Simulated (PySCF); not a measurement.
**A series of derivatives of B1CCCCC1**

Parent skeleton `[BH:1]1[CH2:2][CH2:3][CH2:4][CH2:5][CH2:6]1`; one hydrogen on atom 3 is replaced by X. Hydrogens on one atom are averaged.

[PySCF 2.14: GIAO PBE0/pcSseg-1 shieldings; PBE0-D3(BJ)/def2-SVP geometry; single conformer; fast rotation and ring inversion assumed for equivalent nuclei; no solvent model; relativity neglected]

References, each an isolated molecule treated in the same way: BF3·OEt2 for $^{11}$B (σ = 100.73 ppm); $^{13}$C (σ = 184.41 ppm) and $^{1}$H (σ = 31.27 ppm) vs TMS.

Parent (X = H): B1 87.2, C2 30.6, C3 25.4, C4 29.7, C5 25.4, C6 30.6, H(B1) 7.58, H(C2) 1.43, H(C3) 1.55 ppm. Effects are Δδ = δ(X) − δ(H), positive for deshielding.

Q: Order these by the shift of C4, most shielded first.
A. X = isopropenyl
B. X = BMe2
C. X = cPr
D. X = N(SiH3)2
E. X = CH2OCH3
F. X = Br

A: B (+0.0 ppm), E (+1.9 ppm), A (+3.5 ppm), C (+6.3 ppm), D (+8.7 ppm), F (+12.2 ppm).

Q: Order these by the shift of C2, most shielded first.
A. X = allyl
B. X = Br
C. X = N(SiH3)2
D. X = CH2OCH3
E. X = BMe2

A: E (-5.5 ppm), D (+1.7 ppm), C (+6.0 ppm), A (+8.1 ppm), B (+15.4 ppm).

Spin–orbit coupling is absent, so the carbon bonded to Br is computed too deshielded.

Timing: 8 timed runs behind this (PBE0/pcSseg-1 NMR shielding; inputs of 17 to 25 atoms) needed 15 to 62 s of wall time each (median 51 s), on one thread of Arm Neoverse V1 or Arm Neoverse V2 (where recorded). Some hosts were shared with other jobs, which can slow a run.
